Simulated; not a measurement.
Reactions of `CC(Cl)C=O`.

Program: an electronic-structure code. Geometries: PBE0-D4/def2-TZVP. ΔE: electronic, gas phase. CCSD(T)/CBS adds triple-zeta CCSD(T) − MP2 to the extrapolated MP2 energy (def2 sets, frozen cores). This one scheme is used for every species, atoms too. For atomizations the MP2-based limit and the directly extrapolated one differ by several kJ/mol either way, and by 10 to 25 for some Ge, Se and Sn compounds, so smaller differences from it don't rank the levels. Functionals use def2-TZVPP. No spin–orbit coupling; open shells (•) take unrestricted orbitals. Spin–orbit coupling would lower the free atoms: a little for C, Cl, O. One conformer a species, not always the lowest.

```tsv
reaction	CCSD(T)/CBS(def2) (eV)
`CC(Cl)C=O` → 3 C• + Cl• + 5 H• + O•	41.18
`CC(Cl)C=O` → `C=CC(O)Cl`	0.42
`CC(Cl)C=O` → `CO/C=C/Cl`	?
`CC(Cl)C=O` + H₂ → `O=CCCl` + CH₄	-0.54
`CC(Cl)C=O` → `C[C@H]1O[C@@H]1Cl`	0.85
`CC(Cl)C=O` + NH₃ → `CC(N)C=O` + HCl	0.12
`CC(Cl)C=O` + `O[SiH3]` → `O=CC(Cl)O[SiH3]` + CH₄	?
`CC(Cl)C=O` → `ClC1CCO1`	0.79
```

(1) Fill in the missing values. (Best estimate.)

Largest T1 diagnostic: 0.013, for `O=CC(Cl)O[SiH3]`.

Answers

(1) The program gave: `CC(Cl)C=O` → `CO/C=C/Cl`: +1.01 eV; `CC(Cl)C=O` + `O[SiH3]` → `O=CC(Cl)O[SiH3]` + CH₄: +0.41 eV.

Wall times of runs on species here (2 to 12 atoms): PBE0-D4/def2-TZVPP single point (13 runs), 0.05 to 4.2 s each; PBE0-D4/def2-TZVP vibrational analysis (12 runs), 0.15 s to 3.7 min each. They ran on 2 to 4 threads of various AMD EPYC, Arm Neoverse and Intel Xeon processors (where recorded). Some hosts were shared with other jobs. The program was a development build.
